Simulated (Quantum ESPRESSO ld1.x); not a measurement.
The numbers below are computed, except where a source is named.
Q: These are the eigenvalues of the occupied orbitals of an atom or ion with whole-number occupations (eV). Level of theory: Dirac Kohn-Sham, LDA (Slater exchange, Perdew-Zunger correlation), spin-unpolarised, spherical densities, point nucleus (ld1.x of Quantum ESPRESSO 7.5).

| orbital | eigenvalue |
|---|---|
| 1s1/2 | -120596 |
| 2s1/2 | -24025.7 |
| 2p1/2 | -23237.9 |
| 2p3/2 | -19198.3 |
| 3s1/2 | -7357.29 |
| 3p1/2 | -7002.62 |
| 3p3/2 | -6059.75 |
| 3d3/2 | -5505.32 |
| 3d5/2 | -5314.77 |
| 4s1/2 | -3020.32 |
| 4p1/2 | -2860.76 |
| 4p3/2 | -2581.78 |
| 4d3/2 | -2332.10 |
| 4d5/2 | -2277.61 |
| 4f5/2 | -1965.70 |
| 4f7/2 | -1949.65 |

Which element is it, and in what charge state? The configuration may be excited. Open shells, if any, are shared by 2j + 1.

A: Z = 93, neptunium, charge +42: Np42+ in [Kr] 4d10 4f5. The list shows which subshells hold electrons but not how many an open one holds; the 1s level, -4431.8 hartree, gives Z - s = 94.1 by -(Z - s)^2/2, which with screening and relativity narrows Z to a few neighbours, and the depths of the outer levels then fix element, charge and occupations together.

Run time: the calculation behind this took 1.4 s of wall time on one thread (processor not recorded).
